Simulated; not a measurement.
The gradient vanishes at this geometry of BH5 (point group C2v).

```xyz
6

B      0.1353    -0.2149     0.0000
H     -0.2243     0.4947     1.0076
H     -0.2243     0.4947    -1.0076
H      1.3328    -0.2039     0.0000
H     -0.4379     0.9162     0.0000
H     -0.5816    -1.1741     0.0000
```
Charge 0, spin multiplicity 1.

A frequency calculation with frozen-core CCSD(T)/6-31G, restricted as run follows. What does it show?

First-order saddle, 1422i cm⁻¹. Harmonic wavenumbers (cm⁻¹): 1422i, 953, 1132, 1152, 1190, 1192 (the lowest ones). The lowest imaginary mode moves mainly H5. Stepping along it and relaxing lowers the energy by 18.3 kcal/mol: it ends as a complex of BH3 + H2 (closest contact B1···H5 2.9 Å), SMILES B.[H][H], and the point group is then Cs (very flat minimum (lowest mode 12 cm⁻¹; its symmetry is not resolved)). At the end point: Distances between the pieces and their soft modes are only loosely converged.
